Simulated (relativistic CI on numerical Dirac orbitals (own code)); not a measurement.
**Electric-dipole transitions in Rn XXXVII**

Method of calculation: Dirac-Coulomb-Breit CI, separate exchange-only KLI orbitals for each configuration, a model potential for QED, unscaled Slater integrals (own radial code, finite nucleus).

CI space (outside the closed core [Ar] 3d10): 4s2 4p6 4d10 4f4, 4s2 4p6 4d9 4f5, 4s2 4p6 4d10 4f3 5s, 4s2 4p5 4d10 4f5, 4s2 4p6 4d10 4f3 5p, 4s2 4p6 4d10 4f2 5s2, 4s2 4p6 4d10 4f2 5s 5p, 4s2 4p6 4d10 4f3 5d, 4s 4p6 4d10 4f5, 4s2 4p6 4d10 4f2 5p2, 4s2 4p6 4d9 4f4 5s, 4s2 4p6 4d10 4f2 5s 5d, 4s2 4p6 4d9 4f3 5s2, 4s2 4p6 4d10 4f3 5f, 4s2 4p6 4d10 4f2 5p 5d, 4s2 4p6 4d10 4f3 5g, 4s2 4p6 4d10 4f3 6s, 4s2 4p6 4d10 4f2 5d2, 4s2 4p6 4d10 4f3 6d, 4p6 4d10 4f4 5s2. Levels of other configurations are missing.

```
λ vac (Å)                       Lower                        Upper   A (s⁻¹)  log gf  S velocity/length
   41.705   4s2 4p6 4d10 4f4 5I_4 [1]  4s2 4p6 4d9 4f5 3H°_5 [400]  5.98e+09   -1.77               0.69
   41.726   4s2 4p6 4d10 4f4 5I_4 [1]  4s2 4p6 4d9 4f5 3G°_4 [395]  3.84e+10   -1.04               0.67
   41.830   4s2 4p6 4d10 4f4 5I_4 [1]  4s2 4p6 4d9 4f5 5G°_5 [382]  5.10e+09   -1.83               0.72
   41.874   4s2 4p6 4d10 4f4 5I_4 [1]  4s2 4p6 4d9 4f5 5G°_4 [375]  1.79e+10   -1.37               0.70
   41.888   4s2 4p6 4d10 4f4 5I_4 [1]  4s2 4p6 4d9 4f5 5F°_5 [373]  5.43e+09   -1.80               0.68
   41.909   4s2 4p6 4d10 4f4 5I_4 [1]  4s2 4p6 4d9 4f5 5H°_4 [370]  2.22e+10   -1.28               0.69
   42.014   4s2 4p6 4d10 4f4 5I_4 [1]  4s2 4p6 4d9 4f5 5D°_4 [353]  1.75e+10   -1.38               0.67
   42.192   4s2 4p6 4d10 4f4 5I_4 [1]  4s2 4p6 4d9 4f5 3H°_4 [335]  6.35e+09   -1.82               0.60
   42.321   4s2 4p6 4d10 4f4 5I_4 [1]  4s2 4p6 4d9 4f5 5I°_4 [315]  6.09e+09   -1.83               0.63
   42.598   4s2 4p6 4d10 4f4 5I_5 [3]  4s2 4p6 4d9 4f5 3H°_5 [400]  6.56e+09   -1.71               0.63
   42.620   4s2 4p6 4d10 4f4 5I_5 [3]  4s2 4p6 4d9 4f5 3G°_4 [395]  9.38e+09   -1.64               0.66
   42.643   4s2 4p6 4d10 4f4 5I_4 [1]  4s2 4p6 4d9 4f5 3G°_3 [273]  7.03e+10   -0.87               0.64
   42.704   4s2 4p6 4d10 4f4 5I_4 [1]  4s2 4p6 4d9 4f5 5G°_3 [267]  1.13e+10   -1.66               0.65
   42.724   4s2 4p6 4d10 4f4 5I_4 [1]  4s2 4p6 4d9 4f5 5H°_3 [263]  5.97e+10   -0.94               0.64
   42.774   4s2 4p6 4d10 4f4 5I_5 [3]  4s2 4p6 4d9 4f5 5G°_4 [375]  6.82e+10   -0.77               0.65
   42.789   4s2 4p6 4d10 4f4 5I_5 [3]  4s2 4p6 4d9 4f5 5F°_5 [373]  6.80e+09   -1.69               0.61
   42.811   4s2 4p6 4d10 4f4 5I_5 [3]  4s2 4p6 4d9 4f5 5H°_4 [370]  5.58e+10   -0.86               0.66
   42.927   4s2 4p6 4d10 4f4 3F_2 [2]  4s2 4p6 4d9 4f5 3F°_2 [345]  1.12e+11   -0.81               0.69
   42.929   4s2 4p6 4d10 4f4 5I_4 [1]  4s2 4p6 4d9 4f5 5F°_3 [244]  1.56e+10   -1.52               0.63
   43.027   4s2 4p6 4d10 4f4 3F_2 [2]  4s2 4p6 4d9 4f5 5G°_2 [334]  5.59e+10   -1.11               0.68
   43.101   4s2 4p6 4d10 4f4 5I_5 [3]  4s2 4p6 4d9 4f5 3H°_6 [336]  1.49e+10   -1.27               0.68
   43.142   4s2 4p6 4d10 4f4 5I_5 [3]  4s2 4p6 4d9 4f5 7F°_6 [328]  7.37e+09   -1.57               0.68
   43.241   4s2 4p6 4d10 4f4 5I_5 [3]  4s2 4p6 4d9 4f5 5I°_4 [315]  1.12e+10   -1.55               0.59
   43.391   4s2 4p6 4d10 4f4 5I_6 [4]  4s2 4p6 4d9 4f5 3K°_7 [363]  1.20e+10   -1.29               0.68
   43.520   4s2 4p6 4d10 4f4 5I_5 [3]  4s2 4p6 4d9 4f5 3K°_6 [282]  5.77e+09   -1.67               0.68
   43.575   4s2 4p6 4d10 4f4 5I_5 [3]  4s2 4p6 4d9 4f5 5G°_6 [275]  6.06e+09   -1.65               0.67
   43.580   4s2 4p6 4d10 4f4 3F_2 [2]  4s2 4p6 4d9 4f5 5H°_3 [263]  1.80e+10   -1.44               0.67
   43.583   4s2 4p6 4d10 4f4 5I_6 [4]  4s2 4p6 4d9 4f5 5I°_7 [340]  5.90e+09   -1.60               0.68
   43.631   4s2 4p6 4d10 4f4 3K_7 [7]  4s2 4p6 4d9 4f5 3K°_7 [363]  6.69e+09   -1.54               0.63
   43.637   4s2 4p6 4d10 4f4 5I_6 [4]  4s2 4p6 4d9 4f5 3H°_6 [336]  6.97e+09   -1.59               0.65
   43.720   4s2 4p6 4d10 4f4 3K_7 [7]  4s2 4p6 4d9 4f5 3K°_8 [351]  8.57e+09   -1.38               0.67
   43.796   4s2 4p6 4d10 4f4 5I_5 [3]  4s2 4p6 4d9 4f5 5H°_5 [249]  5.26e+09   -1.78               0.63
   43.802   4s2 4p6 4d10 4f4 3K_7 [7]  4s2 4p6 4d9 4f5 3K°_8 [342]  8.93e+09   -1.36               0.69
   43.840   4s2 4p6 4d10 4f4 5I_6 [4]  4s2 4p6 4d9 4f5 5K°_7 [309]  7.25e+09   -1.50               0.67
   43.914   4s2 4p6 4d10 4f4 3K_7 [7]  4s2 4p6 4d9 4f5 5I°_8 [331]  8.11e+09   -1.40               0.64
   43.944   4s2 4p6 4d10 4f4 3K_8 [9]  4s2 4p6 4d9 4f5 3M°_9 [343]  2.92e+10   -0.79               0.67
   43.967  4s2 4p6 4d10 4f4 5G_3 [11]  4s2 4p6 4d9 4f5 5D°_4 [353]  1.46e+10   -1.42               0.60
   44.148   4s2 4p6 4d10 4f4 5F_3 [8]  4s2 4p6 4d9 4f5 5I°_4 [315]  1.50e+10   -1.41               0.66
   44.183   4s2 4p6 4d10 4f4 3K_8 [9]  4s2 4p6 4d9 4f5 5K°_9 [317]  1.19e+10   -1.18               0.65
   44.225   4s2 4p6 4d10 4f4 3K_7 [7]  4s2 4p6 4d9 4f5 3L°_8 [295]  6.38e+09   -1.50               0.69
   44.319   4s2 4p6 4d10 4f4 5I_5 [3]  4s2 4p6 4d9 4f5 5H°_6 [206]  5.07e+09   -1.71               0.63
   44.395   4s2 4p6 4d10 4f4 5I_6 [4]  4s2 4p6 4d9 4f5 5K°_7 [247]  9.99e+09   -1.35               0.65
   44.410   4s2 4p6 4d10 4f4 3G_4 [5]  4s2 4p6 4d9 4f5 5H°_5 [249]  7.51e+09   -1.61               0.63
   44.482   4s2 4p6 4d10 4f4 5I_6 [4]  4s2 4p6 4d9 4f5 3L°_7 [240]  4.99e+09   -1.65               0.64
   44.996   4s2 4p6 4d10 4f4 5I_6 [4]  4s2 4p6 4d9 4f5 3K°_7 [195]  5.05e+09   -1.64               0.65
```

Terms are leading LS components. Brackets give the number of a level in order of energy, since labels repeat. The list gives strong lines, with weight on those to low levels, among the lowest 400 of 9891 levels, so that lines to higher ones, which can be the strongest, are missing. Levels whose partners in the same complex of configurations lie outside the list can be far off, and so can their lines. Rates are taken at the computed energies, electric ones in the length gauge. A velocity-to-length ratio far from 1 marks an uncertain rate.

At this charge energies of transitions that change n are usually good to better than 1 %, and those within a shell (Δn = 0) to a few per cent. Terms inside the open d or f shell come out 10 to 20 % too wide with unscaled integrals.

LS names give the leading component of a level, which can be under half, so a name can repeat, a term be missing and a line seem to break the LS rules.

The calculation behind this took 20 s on one thread (processor not recorded).
